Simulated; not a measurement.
Isoelectronic series with 59 electrons, each ion in its NIST ground configuration. Method: scalar-relativistic Kohn-Sham, PBEsol, spin-unpolarised, spherical densities, point nucleus; computed with a radial shooting solver on a logarithmic mesh with Libxc functionals. Total energies (hartree) and mean radii <r> (bohr):

ion     configuration  E (hartree)      4f      4d      4p
Th31+  [Kr] 4d10 4f13  -25990.2624  0.3488  0.3597  0.3501
Pa32+  [Kr] 4d10 4f13  -26712.1763  0.3415  0.3533  0.3442
U33+   [Kr] 4d10 4f13  -27447.0092  0.3345  0.3471  0.3385
Np34+  [Kr] 4d10 4f13  -28194.9707  0.3278  0.3412  0.3329
Pu35+  [Kr] 4d10 4f13  -28956.2812  0.3215  0.3354  0.3275
Am36+  [Kr] 4d10 4f13  -29731.1729  0.3153  0.3298  0.3223
Cm37+  [Kr] 4d10 4f13  -30519.8910  0.3095  0.3244  0.3172
Bk38+  [Kr] 4d10 4f13  -31322.6942  0.3038  0.3192  0.3122
Cf39+  [Kr] 4d10 4f13  -32139.8564  0.2984  0.3141  0.3074
Es40+  [Kr] 4d10 4f13  -32971.6673  0.2932  0.3092  0.3027
Fm41+  [Kr] 4d10 4f13  -33818.4347  0.2881  0.3044  0.2981
Md42+  [Kr] 4d10 4f13  -34680.4853  0.2833  0.2998  0.2937
No43+  [Kr] 4d10 4f13  -35558.1668  0.2786  0.2953  0.2894
Lr44+  [Kr] 4d10 4f13  -36451.8500  0.2740  0.2909  0.2851

Timing: 14 timed runs behind this took 0.12 to 0.17 s of wall time each (median 0.13 s), on one thread (processor not recorded).
